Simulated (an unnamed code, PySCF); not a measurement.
Reaction R1 → P1 + P2, each structure at its B3LYP-D3(BJ)/def2-TZVP stationary point, reached from a drawn start (curvature not checked).
R1, Cl4H3NSi (SMILES Cl[Si](Cl)(Cl)Cl.N) (charge 0, multiplicity 1):
```xyz
9

Si    -0.00008    -0.00010    -1.58432
N     -0.00019     0.00000     1.76346
H      0.41249     0.84973     2.13109
H     -0.94142    -0.06761     2.13343
H      0.52984    -0.78145     2.13218
Cl    -0.00007    -0.00034    -3.62931
Cl     1.93639     0.14646    -0.98205
Cl    -1.09548     1.60353    -0.98220
Cl    -0.84159    -1.75033    -0.98228
```
P1: Cl3H2NSi (SMILES N[Si](Cl)(Cl)Cl), charge 0, multiplicity 1.
P2, HCl (SMILES Cl) (charge 0, multiplicity 1, Z-matrix in Å and degrees):
```
Cl
H 1 1.2820
```

P less R. No zero-point or thermal terms. One arrangement of each flexible species, with no search for the lowest. No counterpoise correction.

Correlated levels freeze the cores. CBS(a, b) extrapolates the correlation energy as X⁻³ and adds the Hartree–Fock energy of set b.

The values were computed with the unnamed code (Gaussian orbitals); PySCF for the D3/D4 terms. All values are computed, each at the level named.

PBE/def2-TZVPPD gives 0.307 eV for the reaction energy.

Predict the shift from PBE, with its sign, for: PBE-D3(BJ)/def2-TZVPPD, r2SCAN/def2-TZVPPD, B3LYP/def2-TZVPPD, wB97M-V/def2-TZVPPD, B2PLYP/def2-TZVPPD, MP2/CBS(aug-cc-pV(T+d)Z, aug-cc-pV(Q+d)Z), MP2/CBS(aug-cc-pV(T+d)Z, aug-cc-pV(Q+d)Z) + ΔCCSD(T)/aug-cc-pV(D+d)Z.

PBE-D3(BJ)/def2-TZVPPD 0.080; r2SCAN/def2-TZVPPD 0.021; B3LYP/def2-TZVPPD -0.115; wB97M-V/def2-TZVPPD 0.034; B2PLYP/def2-TZVPPD -0.051; MP2/CBS(aug-cc-pV(T+d)Z, aug-cc-pV(Q+d)Z) 0.072; MP2/CBS(aug-cc-pV(T+d)Z, aug-cc-pV(Q+d)Z) + ΔCCSD(T)/aug-cc-pV(D+d)Z 0.030 eV. 5 of 7 lie above PBE; the widest gap is to B3LYP/def2-TZVPPD.

The unnamed code is a quantum-chemistry and plane-wave program.
